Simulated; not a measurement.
`C[CH2][GeH2][Cl]` → `CC` + `[Cl][GeH]` at 400 K and 1 bar (germylene formation by 1,1-elimination).

Calculated with an electronic-structure code (gas phase, PBE0-D4/def2-TZVP geometries, no zero-point term in ΔE). CCSD(T)/CBS adds triple-zeta CCSD(T) − MP2 to the extrapolated MP2 energy (def2 sets, frozen cores). This one scheme is used for every species. For Ge outer-core shells are correlated without core-valence functions, which leaves a few kJ/mol of doubt a bond. Scalar relativity is left out up to krypton. One conformer a species, not always the lowest.

```json
{"species": "`C[CH2][GeH2][Cl]`", "CCSD(T)/CBS energy (Eh)": "-2616.25437", "H − E (kJ/mol)": "248.2", "S (J/(mol·K))": "376.7"}
{"species": "`CC`", "CCSD(T)/CBS energy (Eh)": "-79.71954", "H − E (kJ/mol)": "213.5", "S (J/(mol·K))": "244.3"}
{"species": "`[Cl][GeH]`", "CCSD(T)/CBS energy (Eh)": "-2536.49422", "H − E (kJ/mol)": "33.6", "S (J/(mol·K))": "277.3"}
```

H − E and S are ideal-gas, rigid-rotor, harmonic terms from PBE0-D4/def2-TZVP, for one conformer and one mirror image of each species. 1 Eh = 2625.50 kJ/mol, R = 8.31446 J/(mol·K).

**Question.** By hand: ΔE, ΔH, ΔS and ΔG.

**Answer.** ΔE = (-79.71954) + (-2536.49422) − (-2616.25437) = 0.04061 Eh = 106.6 kJ/mol. Δ(H − E) = 213.5 + 33.6 − 248.2 = -1.1, so ΔH = 105.5 kJ/mol. ΔS = 244.3 + 277.3 − 376.7 = 144.9 J/(mol·K). ΔG = 105.5 − 400 × (144.9)/1000 = 47.5 kJ/mol.

**Question.** By hand: the equilibrium constant, and the temperature at which ΔG would vanish if ΔH and ΔS stayed fixed.

**Answer.** log₁₀ K = −ΔG/(RT ln 10) = -6.2. ΔG = 0 at ΔH/ΔS = 728 K.

The number of gas molecules changes by +1, which sets the sign of ΔS. A doubt of 5 kJ/mol in ΔE shifts log₁₀ K by 0.7 here. Other conformers and mirror images would add mixing entropy, several J/(mol·K) or more a flexible species. These are equilibria of isolated gas molecules and say nothing of rates. Largest T1 diagnostic: 0.013 (customary marks: 0.02 for closed shells, 0.045 for open ones).

Wall times of runs on species here (3 to 11 atoms): PBE0-D4/def2-TZVP relaxation (3 runs), 2.4 to 18 s each; PBE0-D4/def2-TZVP vibrational analysis (3 runs), 4.3 s to 2.3 min each. They ran on 2 to 4 threads of Arm Neoverse V2 (where recorded). Some hosts were shared, so the times are rough. The program was a development build.
